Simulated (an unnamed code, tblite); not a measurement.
Cost and result up the ladder for GaH2(nPr) (C3H9Ga) (13 atoms). Charge 0, multiplicity 1. Geometry: PBE0-D4/def2-SVP.

Cartesian coordinates in Å:
```
Ga -2.110 -0.221 1.127
H -3.414 -0.561 0.308
H -2.063 -0.588 2.660
C -0.536 0.587 0.241
C 0.477 -0.466 -0.225
C 1.701 0.135 -0.903
H -0.046 1.284 0.944
H -0.870 1.188 -0.623
H -0.007 -1.173 -0.923
H 0.808 -1.078 0.634
H 2.237 0.814 -0.220
H 2.410 -0.642 -1.229
H 1.413 0.721 -1.791
```

The unnamed code on 4 threads of Arm Neoverse V2 on a shared host; xTB runs through tblite. Times are rough, summed over both states, and most runs start from the orbitals of an earlier one. PBE0-D4/def2-TZVP serves as the yardstick here, not as an exact answer. The other state is a doublet.

The xTB rows come from tblite.

Raw xTB energies of ions are shifted by several eV.

```csv
level,functions,wall time,vertical IE (eV),difference from PBE0-D4/def2-TZVP (eV)
GFN2-xTB,30,-,13.49,4.00
GFN1-xTB,39,-,14.01,4.52
PBE-D4/def2-TZVP (with forces),195,4.8 s,9.30,-0.20
PBE0-D4/def2-TZVP,195,6.5 s,9.49,0.00
r2SCAN-D4/def2-TZVP,195,10 s,9.34,-0.15
```
